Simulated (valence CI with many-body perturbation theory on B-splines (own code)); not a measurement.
Forbidden lines of Fm²⁸⁺

Calculated by relativistic CI+MBPT: four valence electrons over a frozen Dirac-Fock core [Xe] 4f14, radial functions for each j: 9 s, 9 p, 10 d, 8 f, 5 g, 3 h, 1 i, with the one-electron correlation potential Σ1, the two-electron term Σ2, the three-electron term Σ3, Breit, model QED; selected CI, second order for the rest (own B-spline code, finite nucleus).

The last digits are not significant, and no measured levels were compared; by estimate large intervals hold to a few tenths of a per cent, small ones and those within an open d or f shell to about a per cent. Only levels of the ground parity were solved; by the run's estimate the other parity begins above the list, which can be wrong where configurations are misplaced.

Lines 1 to 50 of 113 in falling wavelength, among levels below 714920 cm⁻¹, chosen from the decays that carry over 1 % of a level's rate. Wavelengths and rates use the calculated energies. Weak lines are less certain than strong ones. Lines between different terms over intervals too small for the method are left out, as are lines whose strength nearly cancels. The highest levels of a list are the least certain.

Levels are named by their leading jj configuration (3d3/2^4 stands for four electrons in 3d with j = 3/2), which in mixed levels can hold well under half, so a name can repeat and another be missing. Letters in brackets count levels of one name in rising energy.

```tsv
λ vac (nm)	Upper	Lower	Type	A (s⁻¹)	Branch %
1468	(5d3/2^3 5d5/2) J=3	(5d3/2^3 5d5/2) J=2	M1	3.60e+00	26.9
1238	(5d3/2^2 5d5/2^2) J=6	(5d3/2^2 5d5/2^2) J=5	M1	3.66e+00	11.1
934.3	(5d3/2^3 5d5/2) J=3	(5d3/2^3 5d5/2) J=4	M1	9.74e+00	72.8
354.7	(5d3/2^2 5d5/2^2) J=4 [b]	(5d3/2^2 5d5/2^2) J=3 [a]	M1	1.32e+02	1.0
319.8	(5d3/2^3 5d5/2) J=2	(5d3/2^3 5d5/2) J=1	M1	4.37e+02	73.3
293.2	(5d3/2^2 5d5/2^2) J=2 [d]	(5d3/2^2 5d5/2^2) J=2 [c]	M1	3.23e+02	5.9
255.0	(5d3/2^2 5d5/2^2) J=2 [b]	(5d3/2^2 5d5/2^2) J=2 [a]	M1	2.92e+02	1.6
166.2	(5d3/2^2 5d5/2^2) J=2 [d]	(5d3/2^2 5d5/2^2) J=2 [b]	M1	2.12e+02	3.9
154.0	(5d3/2^2 5d5/2^2) J=2 [d]	(5d3/2^2 5d5/2^2) J=3 [b]	M1	5.97e+01	1.1
148.0	(5d3/2^2 5d5/2^2) J=4 [c]	(5d3/2^2 5d5/2^2) J=4 [a]	M1	5.54e+02	2.7
138.5	(5d3/2^2 5d5/2^2) J=2 [d]	(5d3/2^2 5d5/2^2) J=1	M1	8.79e+01	1.6
115.0	(5d3/2 5d5/2^3) J=3 [a]	(5d3/2^2 5d5/2^2) J=4 [c]	M1	1.60e+03	1.1
110.8	(5d3/2^2 5d5/2^2) J=2 [d]	(5d3/2^2 5d5/2^2) J=3 [a]	M1	3.38e+02	6.2
109.4	(5d3/2 5d5/2^3) J=1 [b]	(5d3/2^2 5d5/2^2) J=0 [b]	M1	5.69e+03	5.6
109.1	(5d3/2 5d5/2^3) J=2 [a]	(5d3/2^2 5d5/2^2) J=2 [d]	M1	1.30e+03	1.1
103.8	(5d3/2 5d5/2^3) J=3 [b]	(5d3/2^2 5d5/2^2) J=2 [d]	M1	2.04e+03	2.4
95.45	(5d3/2^2 5d5/2^2) J=0 [b]	(5d3/2^2 5d5/2^2) J=1	M1	6.47e+03	23.0
92.07	(5d5/2^4) J=4	(5d3/2 5d5/2^3) J=3 [c]	M1	2.47e+03	1.4
87.46	(5d3/2^2 5d5/2^2) J=2 [a]	(5d3/2^3 5d5/2) J=3	M1	1.39e+03	1.4
82.54	(5d3/2^2 5d5/2^2) J=2 [a]	(5d3/2^3 5d5/2) J=2	M1	1.62e+04	16.0
82.38	(5d3/2^2 5d5/2^2) J=4 [a]	(5d3/2^3 5d5/2) J=3	M1	6.22e+03	10.6
81.73	(5d3/2 5d5/2^3) J=3 [a]	(5d3/2^2 5d5/2^2) J=2 [b]	M1	1.95e+03	1.4
81.00	(5d3/2^2 5d5/2^2) J=3 [a]	(5d3/2^3 5d5/2) J=3	M1	3.36e+04	57.8
80.68	(5d3/2 5d5/2^3) J=1 [b]	(5d3/2^2 5d5/2^2) J=2 [d]	M1	1.74e+04	17.1
80.48	(5d3/2 5d5/2^3) J=3 [a]	(5d3/2^2 5d5/2^2) J=4 [b]	M1	5.06e+03	3.6
79.88	(5d3/2 5d5/2^3) J=3 [c]	(5d3/2^2 5d5/2^2) J=2 [d]	M1	6.00e+03	8.3
79.50	(5d3/2 5d5/2^3) J=2 [a]	(5d3/2^2 5d5/2^2) J=2 [c]	M1	4.13e+03	3.6
78.54	(5d5/2^4) J=2	(5d3/2 5d5/2^3) J=3 [c]	M1	8.77e+03	4.7
76.76	(5d3/2^2 5d5/2^2) J=3 [a]	(5d3/2^3 5d5/2) J=2	M1	2.43e+04	41.7
76.64	(5d3/2 5d5/2^3) J=3 [b]	(5d3/2^2 5d5/2^2) J=2 [c]	M1	1.45e+03	1.7
75.70	(5d3/2^2 5d5/2^2) J=4 [a]	(5d3/2^3 5d5/2) J=4	M1	5.22e+04	89.3
75.45	(5d3/2 5d5/2^3) J=1 [a]	(5d3/2^2 5d5/2^2) J=2 [b]	M1	5.56e+03	3.1
75.42	(5d3/2^3 5d5/2) J=1	(5d3/2^4) J=0	M1	5.76e+04	100.0
74.57	(5d3/2 5d5/2^3) J=2 [b]	(5d3/2^2 5d5/2^2) J=2 [d]	M1	3.22e+03	4.3
72.77	(5d5/2^4) J=4	(5d3/2 5d5/2^3) J=3 [b]	M1	7.96e+03	4.4
72.02	(5d3/2 5d5/2^3) J=5	(5d3/2^2 5d5/2^2) J=4 [b]	M1	2.59e+04	36.7
71.27	(5d3/2 5d5/2^3) J=4 [a]	(5d3/2^2 5d5/2^2) J=5	M1	5.62e+03	4.4
69.20	(5d3/2^2 5d5/2^2) J=5	(5d3/2^3 5d5/2) J=4	M1	2.96e+04	99.8
69.16	(5d3/2 5d5/2^3) J=1 [a]	(5d3/2^2 5d5/2^2) J=1	M1	3.35e+04	18.9
67.43	(5d3/2^2 5d5/2^2) J=1	(5d3/2^3 5d5/2) J=2	M1	5.69e+04	98.6
67.29	(5d3/2 5d5/2^3) J=5	(5d3/2^2 5d5/2^2) J=6	M1	1.34e+04	19.0
67.21	(5d3/2^2 5d5/2^2) J=3 [b]	(5d3/2^3 5d5/2) J=3	M1	8.10e+03	20.6
66.69	(5d3/2 5d5/2^3) J=3 [c]	(5d3/2^2 5d5/2^2) J=4 [c]	M1	3.26e+04	45.3
66.37	(5d3/2 5d5/2^3) J=4 [a]	(5d3/2^2 5d5/2^2) J=3 [a]	M1	3.00e+04	23.7
66.11	(5d3/2 5d5/2^3) J=6	(5d3/2^2 5d5/2^2) J=6	M1	2.70e+04	45.3
65.94	(5d3/2^2 5d5/2^2) J=4 [b]	(5d3/2^3 5d5/2) J=3	M1	1.20e+04	95.0
65.86	(5d3/2 5d5/2^3) J=2 [a]	(5d3/2^2 5d5/2^2) J=2 [b]	M1	2.90e+04	25.6
65.83	(5d3/2^2 5d5/2^2) J=0 [a]	(5d3/2^3 5d5/2) J=1	M1	1.42e+05	100.0
65.61	(5d3/2^2 5d5/2^2) J=2 [a]	(5d3/2^3 5d5/2) J=1	M1	8.33e+04	82.5
65.60	(5d3/2 5d5/2^3) J=3 [a]	(5d3/2^2 5d5/2^2) J=3 [a]	M1	4.95e+04	34.8
```

Run time: the run behind this took 2.5 min of wall time on one thread of Arm Neoverse V2. The host was shared, so the time is rough.
